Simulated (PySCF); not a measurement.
Someone meant to run MP2/6-31G* (PySCF) on H6Si2, charge +1, doublet, at a GFN2-xTB geometry (a state made from the parent by changing its charge; the spin is typed, not shown lowest).

Here is a job for PySCF.
```python
from pyscf import gto, scf, mp

mol = gto.M(
    atom='''
Si    0.01894810   -0.00753804    1.34261774
Si   -0.01894810    0.00753804   -1.34261774
H     0.04238232    1.42341562    1.61366679
H    -1.22761254   -0.70825227    1.61962187
H     1.25322158   -0.74221207    1.58441968
H    -0.01132274   -1.42350399   -1.61410563
H    -1.26883003    0.71535561   -1.58435019
H     1.21216140    0.73519710   -1.61925253
''',
    basis='6-13g*',
    charge=1,
    spin=1,
    verbose=4,
)

mf = scf.UHF(mol)
mf.kernel()

pt = mp.MP2(mf)
pt.kernel()
print('E(MP2) = %.10f' % pt.e_tot)
mf.analyze()
```

It wrote (shortened):

```
Traceback (most recent call last):
  File "site-packages/pyscf/gto/basis/__init__.py", line 695, in load
  File "site-packages/basis_set_exchange/api.py", line 213, in get_basis
  File "site-packages/basis_set_exchange/api.py", line 84, in _get_basis_metadata
KeyError: 'Basis set 6-13g* does not exist'

During handling of the above exception, another exception occurred:

Traceback (most recent call last):
  File "input.py", line 3, in <module>
  File "site-packages/pyscf/gto/mole.py", line 119, in M
  File "site-packages/pyscf/gto/mole.py", line 2563, in build
  File "site-packages/pyscf/gto/mole.py", line 458, in format_basis
  File "site-packages/pyscf/gto/mole.py", line 493, in converter
  File "site-packages/pyscf/gto/mole.py", line 486, in load
  File "site-packages/pyscf/gto/basis/__init__.py", line 698, in load
pyscf.lib.exceptions.BasisNotFoundError: 6-13g*
```

**Question.** Why isn't this the intended calculation, and what should change?

**Answer.** The basis name is misspelt as 6-13g*. The program stops before any SCF cycle: `pyscf.lib.exceptions.BasisNotFoundError: 6-13g*`. Mend: type 6-31G*.
```diff
 ''',
-    basis='6-13g*',
+    basis='6-31g*',
     charge=1,
```
The mended run converges to -581.13145 Eh.
